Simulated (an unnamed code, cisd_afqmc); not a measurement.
Species: NCO, charge 0, doublet. NCO (SMILES [N]=C=O, doublet).
B3LYP-D3(BJ)/def2-TZVP minimum from the unnamed code:
```
C
O 1 1.1754
N 1 1.2216 2 180.00
```
Charge 0, spin multiplicity 2.

Atomisation energy term by term, kcal/mol (programs: unnamed code, cisd_afqmc). Radicals and triplets start from unrestricted determinants; spin-orbit coupling is neglected. Cores are frozen in correlated methods. Rows without X2C or -DK are non-relativistic. AFQMC/CISD: phaseless, guided by CISD from CCSD amplitudes; bars are statistical, one sigma. Outlying blocks are dropped, and bars are widened where a walk drifts. Over all cases where full CI ran beside it in this data, AFQMC minus full CI had a median of +0.1 mEh and passed +0.4 mEh in a tenth of the cases. CBS(X,Y): correlation extrapolated as X^-3, Hartree-Fock from the larger set (Q,5: extrapolated as (X+1)exp(-9√X)). A bracket is a step between two methods taken in the basis named. 'core' is core correlation in cc-pwCVTZ, 'X2C' scalar relativity in cc-pVTZ-DK, both at CCSD(T). The UHF reference of CNO ([N]=C=O, doublet) is spin-contaminated (<S^2> up to 0.10 over the pure value in the sets run).

```tsv
term	basis	kcal/mol
Hartree-Fock	CBS(cc-pVQZ,cc-pV5Z)	181.00
CCSD correlation	CBS(cc-pVQZ,cc-pV5Z)	121.03
(T)	CBS(cc-pVQZ,cc-pV5Z)	13.07
CCSDT(Q) - CCSD(T)	cc-pVTZ	1.12
CCSDTQ - CCSDT(Q)	cc-pVDZ	-0.23
core correlation	cc-pwCVTZ	1.78
scalar relativity	X2C, cc-pVTZ-DK	-0.38
minus zero-point energy	B3LYP-D3(BJ)/def2-TZVP, harmonic	-6.28
sum: D0		311.1
```

The step beyond CCSD(T) by other levels: CCSDTQ in cc-pVDZ 1.37; AFQMC/CISD in cc-pVDZ 0.67 ± 0.15; CCSDT(Q) in cc-pVDZ 1.60; AFQMC/CISD in cc-pVTZ 0.38 ± 0.51 kcal/mol.
